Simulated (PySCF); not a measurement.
# Dipole response of Rn²⁺ (radon, charge +2)

[Xe] 4f14 5d10 6s2 6p4, high-spin 3P determinant. Calculation: PySCF 2.14, in def2-QZVPPD with the def2 core potential (60 electrons); scalar relativity through the core potential. Coupled (time-dependent) response in atomic units; α is the mean over directions.

| method | mean α (bohr³) | α xx, yy, zz | C₆ (like pair) | S(−4) |
| --- | --- | --- | --- | --- |
| UHF | 15.23 | 14.95, 15.79, 14.95 | 130.5 | 34.51 |
| PBE | 15.51 | 15.11, 16.32, 15.11 | 133.0 | 37.18 |
| PBE0 | 15.32 | 14.96, 16.05, 14.96 | 131.2 | 35.67 |

S(−4) is the Cauchy moment in α(ω) = α(0) + S(−4) ω² + …

Spin-orbit coupling is absent.

α(iu) at UHF:

```
u (hartree)  α(iu) (bohr³)
          0          15.23
     0.0500          15.14
      0.100          14.89
      0.200          13.98
      0.300          12.72
      0.500          10.01
      0.750          7.298
       1.00          5.482
       1.50          3.464
       2.00          2.443
       3.00          1.447
       5.00         0.6870
```

For an ion, C₆ is the dispersion term alone; charge-induced terms of lower order in 1/R come first.

The components differ because the open shell of this determinant is not spherical; for a pure term their mean is the scalar polarisability.

Energies and moments cover only the electrons outside the core potential. Spin-orbit coupling is strong in this species (close to jj coupling), so the high-spin LS determinant is a model state, not a physical level.
